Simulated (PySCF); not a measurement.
C₂H₆BeSe, SMILES [SeH][Be][CH2]C. Heavy atoms are numbered as in [Be:1]([CH2:2][CH3:3])[SeH:9]. Hydrogens are named by the atom that carries them.

Coordinates come from a TPSSh-D3(BJ)/def2-SVP optimisation. The structure was generated by enumeration; whether it is a known compound was not checked. Other conformers were not sampled.

All values below come from PBE/def2-TZVP (PySCF).

ESP charges are fitted to the potential on shells at 1.4 to 2.0 van der Waals radii. Atomic charges (e), one atom of each kind:

| atom | Mulliken | ESP fit | IAO | meta-Löwdin |
|---|---|---|---|---|
| Be1 | 0.11 | 0.21 | 1.34 | (withheld) |
| C2 (CH2) | -0.17 | 0.13 | -0.93 | -0.80 |
| C3 (CH3) | -0.38 | -0.21 | -0.42 | -0.34 |
| H on C2 | 0.09 | -0.06 | 0.14 | (withheld) |
| H on C3 | 0.12 | 0.04 | 0.14 | 0.11 |
| Se9 (SeH) | -0.21 | -0.29 | -0.75 | -0.66 |
| H on Se9 | 0.11 | 0.12 | 0.07 | (withheld) |

Question: Fill in the missing entries. (The exact figures need the calculation; the answer reports its results.)

Answer: 
- Be1, meta-Löwdin: 1.15
- H on C2, meta-Löwdin: 0.11
- H on Se9, meta-Löwdin: 0.08
